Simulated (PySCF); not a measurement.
Several orderings of computed values.

Each SMILES stands for a single optimised conformer of the isolated species, non-relativistic unless stated. Electronic properties by PySCF.

Dipoles, sizes and rotational constants follow the conformer. The torsions of the flexible species, by atom-mapped SMILES:
- `[SiH3:1][O:2][SiH2:3][CH2:4][O:5][SiH:6][PH2:7]`: O2–Si3–C4–O5 -75°, Si3–C4–O5–Si6 39°, C4–O5–Si6–P7 178°, H–P7–Si6–O5 90°, H–P7–Si6–O5 -177°
- `[CH:1]#[C:2]/[C:3](=[C:4]/[C:5]#[C:6][CH3:7])[CH:8]=[O:9]`: C2–C3–C8–O9 0°

The conformers of `[SiH3]O[SiH2][CH]O[SiH2]P` [doublet state] and `[SiH3]O[SiH2]CO[SiH2][PH]` [doublet state] aren't listed.

(1) Rank by isotropic g value, highest first (unrestricted B3LYP/pcH-1, mean-field spin–orbit at GFN2-xTB geometries).
A. `[SiH](P)OC[SiH2]O[SiH3]` [radical]
B. `[SiH3]O[SiH2][CH]O[SiH2]P` [radical]
C. `[SiH2](O[SiH3])CO[SiH2][PH]` [radical]
D. `C#C/C(=[C]/C#CC)C=O` [radical]
E. `[H]/N=C\C#C[C]([S-])C#C` [radical]

(2) Rank by smallest rotational constant, highest first (GFN2-xTB).
A. `[SiH3]O[SiH2]CO[SiH]P` [radical]
B. `[H]/N=C\C#C[C]([S-])C#C` [radical]
C. `C(#CC)/[C]=C(\C=O)C#C` [radical]
D. `C#CC1=CC=CC=C1[O-]`

## Answers

(1) E (2.01463), C (2.01107), B (2.00329), A (2.00296), D (2.00226).

(2) D (1.022 GHz), B (0.659 GHz), C (0.591 GHz), A (0.461 GHz).

Cost: 6 timed runs behind this (inputs of 11 to 17 atoms) took 28 s to 2.7 min of wall time each (median 1.7 min), on one thread of various Arm Neoverse and Intel Xeon processors (where recorded). Some hosts were shared with other jobs.
